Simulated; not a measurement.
The same group exchange along the group B, Ga, In.

Program: an electronic-structure code. Geometries: PBE0-D4/def2-TZVP. ΔE: electronic, gas phase. CCSD(T)/CBS adds triple-zeta CCSD(T) − MP2 to the extrapolated MP2 energy (def2 sets, frozen cores). This one scheme is used for every species. Functionals use def2-TZVPP. Elements past krypton have def2 core potentials. For Ga, In, Se outer-core shells are correlated without core-valence functions, which leaves a few kJ/mol of doubt a bond. Scalar relativity is left out up to krypton. Each species was taken in one conformer, which may not be the lowest.

| reaction | revPBE-D4 (kJ/mol) | PBE-D4 (kJ/mol) | ωB97M-V (kJ/mol) | CCSD/CBS(def2) (kJ/mol) | CCSD(T)/CBS(def2) (kJ/mol) |
| --- | --- | --- | --- | --- | --- |
| `C[Se]BCl` + `C#N` → `C[Se]C#N` + `BCl` | 102 | 105 | 104 | 109 | 110 |
| `C[Se][GaH][Cl]` + `C#N` → `C[Se]C#N` + `[Cl][GaH2]` | 122 | 124 | 130 | 140 | 140 |
| `C[Se][InH][Cl]` + `C#N` → `C[Se]C#N` + `[Cl][InH2]` | 120 | 124 | 131 | 144 | 143 |

Largest T1 diagnostic: 0.014, for `C#N`.

Wall times of runs on species here: PBE0-D4/def2-TZVP vibrational analysis (8 runs), 3.1 s to 2.7 min each. They ran on 2 to 4 threads of various AMD EPYC and Arm Neoverse processors (where recorded), plus one NVIDIA H100 GPU for one of the runs. Some shared hosts and GPUs; development build.
